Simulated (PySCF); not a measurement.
**How exact exchange moves a shielding**

Molecule: `[AlH2-]([CH2]C=C)[NH3+]`, C₃H₁₀AlN.

Atoms are numbered as in `[CH2:1]=[CH:2][CH2:3][AlH2-:4][NH3+:5]`. Each H is labelled by its parent atom. Ha(C1) is cis to C3; Hb(C1) is trans to C3.

GIAO shieldings (ppm, equivalent atoms averaged) in PySCF 2.14 on the PBE0-D3(BJ)/def2-SVP geometry, basis pcSseg-1, gas phase, non-relativistic:

| functional | exact exchange (%) | σ(C3) | σ(Al4) |
| --- | --- | --- | --- |
| BLYP | 0 | 148.9 | 421.8 |
| BP86 | 0 | 153.5 | 424.5 |
| PBE | 0 | 153.8 | 424.2 |
| B3LYP | 20 | 154.6 | 430.6 |
| PBE0 | 25 | 160.5 | 435.9 |
| BHandHLYP | 50 | 161.9 | 444.4 |
| HF | 100 | 173.1 | 471.4 |

Q: Fit each shielding as a line in the percentage of exact exchange.

A: σ(C3) = 152.2 + 0.21 x (rms 2.0 ppm); σ(Al4) = 422.9 + 0.47 x (rms 1.5 ppm). The functionals also differ in their semilocal parts, which the line can't hold; Hartree–Fock has no correlation at all.

Q: What does the line predict for mPW1PW91 (25 %), and what does the run give?

A: σ(C3): 157.4 predicted, 159.8 computed; σ(Al4): 434.6 predicted, 435.9 computed ppm.

Timing: 8 timed runs behind this (inputs of 15 atoms) needed 5.1 to 21 s of wall time each (median 18 s), on one thread of Arm Neoverse N1 or Arm Neoverse V1. Of these: HF/pcSseg-1 NMR shielding, 5.1 s; mPW1PW91/pcSseg-1 NMR shielding, 21 s. This isn't a like-for-like benchmark. The hosts were shared with other jobs.
